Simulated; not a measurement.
Geometry (Å), basis def2-TZVPD:
```xyz
5

F      2.27474    -0.27202    -0.01842
B      1.06403    -0.12724    -0.00862
B     -0.68856     0.08234     0.00558
F     -1.10370     1.29599     0.10199
F     -1.37963    -0.99903    -0.08189
```

Output of a run of the program:

```
Functional definition: PBE-QIDH
integrals: 0.30 GiB planned
1245 factors; integrals over basis functions are off by at most 1.4e-3 eV
mean field: 0.83 GiB planned
mean field evaluation 1: about -9474.4922 eV, gradient 7.3e1 eV
mean field evaluation 2: about -9474.5597 eV, gradient 7.3e1 eV
mean field evaluation 4: about -9481.7994 eV, gradient 3.3e0 eV
mean field evaluation 8: about -9481.8433 eV, gradient 5.5e-1 eV
mean field evaluation 16: about -9481.8437 eV, gradient 2.7e-5 eV
mean field -9481.84367865 eV, -348.4513281658 hartree, gradient 2.0e-6 eV, S^2 0.000000; 0 other end points of the search recorded, 0 dependent functions left out
5 core orbitals not correlated
reference -9481.84369335 eV, -348.4513287061 hartree; 13, 13 occupied and 176, 176 virtual orbitals, 1245 factors
second order -27.06795624 eV of doubles, -0.00000000 eV of singles
Total energy: -9490.86634543 eV, -348.7829050543 hartree
```

Task: Write an input that produces this run.

Result: Several could match; the one computed here: 
Input:
```yaml
crystal:
  periodic: [false, false, false]
  atoms:
    - {symbol: F, position_ang: [2.27473807, -0.27201736, -0.01841880]}
    - {symbol: B, position_ang: [1.06402718, -0.12723833, -0.00861554]}
    - {symbol: B, position_ang: [-0.68855888, 0.08233914, 0.00557533]}
    - {symbol: F, position_ang: [-1.10369992, 1.29599113, 0.10199446]}
    - {symbol: F, position_ang: [-1.37963165, -0.99902978, -0.08188666]}
basis:
  gaussian:
    orbitals: def2-TZVPD
hamiltonian:
  xc: {name: PBE-QIDH}
total_charge: 1
magnetization: {spin_polarized: false}
correlation: {electrons: outside_noble_gas}
```
